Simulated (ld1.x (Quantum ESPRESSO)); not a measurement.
# Cutoff test, Po, TM

polonium, norm-conserving Troullier–Martins (Kleinman–Bylander form), made with ld1.x (Quantum ESPRESSO) 7.5 (BLYP, fully relativistic). Core [Xe] 4f14, reference 5d10 6s2 6p2 (charge +2). Waves: 6s (bound): rc 1.30 bohr; 6p (bound): rc 1.90 bohr; 5d (bound): rc 1.25 bohr. Local part: all-electron potential smoothed inside 1.80 bohr (lloc = -2). Core correction: a·sin(br)/r model core, default radius (core density twice the valence density).

Open shells are filled in proportion to 2j + 1 (rel_dist='average').

The pseudo-atom Hamiltonian at the reference potential is diagonalised in spherical Bessel functions j_l(qr) that vanish at 20 bohr, with q² up to the cutoff. All-electron valence levels (Ry): 6s -2.4834, 6p1/2 -1.7234, 6p3/2 -1.4879, 5d3/2 -3.9067, 5d5/2 -3.6517.

Question: How do the lowest levels (Ry) of each channel move with the cutoff, and are there ghosts?

Answer:

```csv
cutoff (Ry),s #1,p1/2 #1,p3/2 #1,p3/2 #2,d3/2 #1,d5/2 #1,f #1,f #2,Σ f·Δε (mRy)
8,-1.9841,-1.6968,-1.4621,-0.5408,-1.5194,-1.5194,-0.3576,-0.1923,23396.6
15,-2.0711,-1.7203,-1.4716,-0.5420,-2.3156,-2.2956,-0.3625,-0.1956,15352.3
21,-2.0971,-1.7216,-1.4770,-0.5448,-3.0446,-2.9651,-0.3630,-0.1959,8359.6
35,-2.3139,-1.7235,-1.4870,-0.5488,-3.7645,-3.5580,-0.3631,-0.1960,1474.0
45,-2.4104,-1.7235,-1.4874,-0.5490,-3.8834,-3.6387,-0.3631,-0.1960,321.0
60,-2.4413,-1.7237,-1.4880,-0.5492,-3.9042,-3.6489,-0.3631,-0.1960,113.9
90,-2.4556,-1.7237,-1.4882,-0.5493,-3.9059,-3.6512,-0.3631,-0.1960,64.5
110,-2.4705,-1.7237,-1.4882,-0.5493,-3.9067,-3.6518,-0.3631,-0.1960,27.7
160,-2.4809,-1.7237,-1.4882,-0.5493,-3.9068,-3.6519,-0.3631,-0.1960,5.8
200,-2.4830,-1.7237,-1.4882,-0.5493,-3.9068,-3.6519,-0.3631,-0.1960,1.4
300,-2.4835,-1.7237,-1.4882,-0.5493,-3.9068,-3.6519,-0.3631,-0.1960,0.5
400,-2.4837,-1.7237,-1.4882,-0.5493,-3.9068,-3.6519,-0.3631,-0.1960,0.0
```

Result: no extra level below or beside the all-electron valence levels (s, p1/2, p3/2, d3/2, d5/2, f tested); 10 mRy is reached at 140 Ry and 1 mRy at 230 Ry.

The run behind this took 5.1 s of wall time on one thread (processor not recorded).
